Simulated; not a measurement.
Reaction (ligand exchange at the Si–C bond): `[SiH3]COCS` + `[NH2][Sc]([NH2])[OH]` → `[NH2][Sc]([NH2])[O][SiH3]` + `COCS`

Isolated molecules relaxed with PBE0-D4/def2-TZVP; ΔE leaves out vibrations. CCSD(T)/CBS adds triple-zeta CCSD(T) − MP2 to the extrapolated MP2 energy (def2 sets, frozen cores). This one scheme is used for every species. Functionals use def2-TZVPP. B3LYP here is the variant with VWN-RPA as its local correlation; programs differ in this. For Sc outer-core shells are correlated without core-valence functions, which leaves a few kJ/mol of doubt a bond. Scalar relativity is left out up to krypton. Each species was taken in one conformer, which may not be the lowest.

```json
{"level": "PBE-D4", "ΔE (kJ/mol)": "-115.7", "difference from CCSD(T)/CBS": "14.6"}
{"level": "r2SCAN-D4", "ΔE (kJ/mol)": "-129.5", "difference from CCSD(T)/CBS": "0.8"}
{"level": "PBE0-D4", "ΔE (kJ/mol)": "-122.2", "difference from CCSD(T)/CBS": "8.1"}
{"level": "B3LYP-D4", "ΔE (kJ/mol)": "-129.7", "difference from CCSD(T)/CBS": "0.6"}
{"level": "ωB97X-V", "ΔE (kJ/mol)": "-126.7", "difference from CCSD(T)/CBS": "3.6"}
{"level": "ωB97M-V", "ΔE (kJ/mol)": "-125.4", "difference from CCSD(T)/CBS": "4.9"}
{"level": "B2PLYP", "ΔE (kJ/mol)": "-133.2", "difference from CCSD(T)/CBS": "-2.9"}
{"level": "PBE", "ΔE (kJ/mol)": "-117.1", "difference from CCSD(T)/CBS": "13.2"}
{"level": "r2SCAN", "ΔE (kJ/mol)": "-129.9", "difference from CCSD(T)/CBS": "0.4"}
{"level": "PBE0", "ΔE (kJ/mol)": "-123.4", "difference from CCSD(T)/CBS": "6.9"}
{"level": "B3LYP", "ΔE (kJ/mol)": "-131.9", "difference from CCSD(T)/CBS": "-1.6"}
{"level": "HF/def2-TZVPP", "ΔE (kJ/mol)": "-152.8", "difference from CCSD(T)/CBS": "-22.5"}
{"level": "MP2/def2-TZVPP", "ΔE (kJ/mol)": "-131.6", "difference from CCSD(T)/CBS": "-1.3"}
{"level": "SCS-MP2/def2-TZVPP", "ΔE (kJ/mol)": "-136.1", "difference from CCSD(T)/CBS": "-5.8"}
{"level": "CCSD/def2-TZVPP", "ΔE (kJ/mol)": "-133.1", "difference from CCSD(T)/CBS": "-2.8"}
{"level": "CCSD(T)/def2-TZVPP", "ΔE (kJ/mol)": "-130.4", "difference from CCSD(T)/CBS": "-0.1"}
{"level": "HF/def2-QZVPP", "ΔE (kJ/mol)": "-155.0", "difference from CCSD(T)/CBS": "-24.7"}
{"level": "MP2/def2-QZVPP", "ΔE (kJ/mol)": "-132.3", "difference from CCSD(T)/CBS": "-2.0"}
{"level": "SCS-MP2/def2-QZVPP", "ΔE (kJ/mol)": "-136.6", "difference from CCSD(T)/CBS": "-6.3"}
{"level": "HF/CBS(def2)", "ΔE (kJ/mol)": "-155.3", "difference from CCSD(T)/CBS": "-25.0"}
{"level": "MP2/CBS(def2)", "ΔE (kJ/mol)": "-131.5", "difference from CCSD(T)/CBS": "-1.2"}
{"level": "CCSD/CBS(def2)", "ΔE (kJ/mol)": "-133.0", "difference from CCSD(T)/CBS": "-2.7"}
{"level": "CCSD(T)/CBS", "ΔE (kJ/mol)": "-130.3", "difference from CCSD(T)/CBS": "0"}
```

Largest T1 diagnostic among the species: 0.015.

In def2-TZVPP, CCSD(T) changes the Hartree–Fock value by +22.4 kJ/mol (the triples alone add +2.7 kJ/mol) and MP2 changes it by +21.2 kJ/mol. From PBE to PBE0 (25 % exact exchange), in def2-TZVPP and without D4, ΔE moves by −6.3 kJ/mol.

CCSD(T)/CBS has its own doubt, a few kJ/mol and more with outer-core shells, so smaller differences from it don't rank the levels.

Wall-clock times of runs on species here (9 to 13 atoms): PBE-D4/def2-TZVPP single point (4 runs), 1.8 to 3.6 s each on 2 to 4 threads; r2SCAN-D4/def2-TZVPP single point (4 runs), 3.3 to 6 s each on 2 to 4 threads; wB97X-V/def2-TZVPP single point (4 runs), 5.5 to 12 s each on 2 to 4 threads; MP2/def2-QZVPP single point (3 runs), 9.5 to 30 s each on 4 threads; PBE0-D4/def2-TZVP relaxation (4 runs), 14 to 39 s each on 2 to 4 threads; PBE0-D4/def2-TZVP vibrational analysis (3 runs), 77 s to 3.7 min each on 4 threads. They ran on various AMD EPYC, Arm Neoverse and Intel Xeon processors. The hosts were shared, and the program was a development build.
